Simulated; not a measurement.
Species: neutral argon. Configuration: [Ne] 3s1 3p6 4f1 (not the ground configuration).

All-electron calculation, scalar-relativistic Kohn-Sham, BP86, spin-unpolarised, spherical densities, finite nucleus; Fermi nuclear charge, rms radius 3.4274 fm. Program: a radial shooting solver on a logarithmic mesh with Libxc functionals.

Energy parts (hartree):
total: -528.38995
kinetic: 531.16553
electron-nucleus: -1253.26983
Hartree: 224.35847
exchange-correlation: -30.64412

Orbitals (lengths in bohr, moments of r in powers of bohr):
orbital,occ.,eigenvalue (hartree),<r^2>,<1/r>
1s,2,-115.2319,0.009883,17.70
2s,2,-11.41550,0.2033,3.554
2p,6,-8.94915,0.1761,3.454
3s,1,-1.31100,2.146,1.019
3p,6,-0.77246,2.803,0.8853
4f,1,-0.01798,307.4,0.06360

The highest occupied level is 4f at -0.489 eV. The density falls to 0.001 e/bohr^3 at r = 3.45 bohr.

The calculation behind this took 0.74 s on one thread (processor not recorded).
